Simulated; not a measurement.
Results of a calculation; reference values are marked as such.
B2+, configuration [He] 2s1. Code: a radial shooting solver on a logarithmic mesh with Libxc functionals. Model: scalar-relativistic Kohn-Sham, BLYP, spin-polarised, spherical densities, finite nucleus; open shells are filled with parallel spins first; Fermi nuclear charge, rms radius 2.406 fm.

Local quantities along the radius. ELF = 1/(1 + alpha^2) is the electron localisation function; alpha = (tau - tau_W)/tau_unif compares the Pauli kinetic energy density with that of the uniform gas (summed over spins); r v_xc is r times the local exchange-correlation potential of spin up (hartree bohr). tau is taken from the large components.

| r (bohr) | ELF | alpha | r v_xc |
|---|---|---|---|
| 0.01006 | 1.000 | 7.524e-07 | -0.08104 |
| 0.01229 | 1.000 | 1.139e-06 | -0.08974 |
| 0.01501 | 1.000 | 1.738e-06 | -0.1002 |
| 0.01833 | 1.000 | 2.675e-06 | -0.1127 |
| 0.02239 | 1.000 | 4.160e-06 | -0.1276 |
| 0.02735 | 1.000 | 6.545e-06 | -0.1453 |
| 0.0334 | 1.000 | 0.00001044 | -0.1660 |
| 0.04113 | 1.000 | 0.00001727 | -0.1912 |
| 0.05023 | 1.000 | 0.00002861 | -0.2192 |
| 0.06135 | 1.000 | 0.00004853 | -0.2509 |
| 0.07494 | 1.000 | 0.00008479 | -0.2862 |
| 0.09153 | 1.000 | 0.0001535 | -0.3246 |
| 0.1118 | 1.000 | 0.0002901 | -0.3650 |
| 0.1365 | 1.000 | 0.0005779 | -0.4058 |
| 0.1668 | 1.000 | 0.001227 | -0.4444 |
| 0.2037 | 1.000 | 0.002815 | -0.4774 |
| 0.2488 | 1.000 | 0.007103 | -0.5007 |
| 0.3039 | 1.000 | 0.02011 | -0.5095 |
| 0.3712 | 0.996 | 0.06536 | -0.5004 |
| 0.457 | 0.936 | 0.2604 | -0.4729 |
| 0.5582 | 0.465 | 1.073 | -0.4427 |
| 0.6817 | 0.080 | 3.398 | -0.4118 |
| 0.8327 | 0.072 | 3.586 | -0.3404 |
| 1.017 | 0.489 | 1.022 | -0.5261 |
| 1.242 | 0.967 | 0.1850 | -0.5853 |
| 1.517 | 0.999 | 0.03151 | -0.5822 |
| 1.853 | 1.000 | 0.005177 | -0.5459 |
| 2.263 | 1.000 | 0.0007778 | -0.4759 |
| 2.765 | 1.000 | 0.00009972 | -0.3899 |
| 3.377 | 1.000 | 0.00001011 | -0.3086 |
| 4.124 | 1.000 | 7.451e-07 | -0.2379 |
| 5.037 | 1.000 | 3.637e-08 | -0.1769 |

On this mesh the ELF has minima near r = 0.75 bohr, which separate the shells.

Run time: the calculation behind this took 0.26 s of wall time on one thread of Intel Xeon Platinum 8259CL. The host was shared with other jobs, which can slow a run.
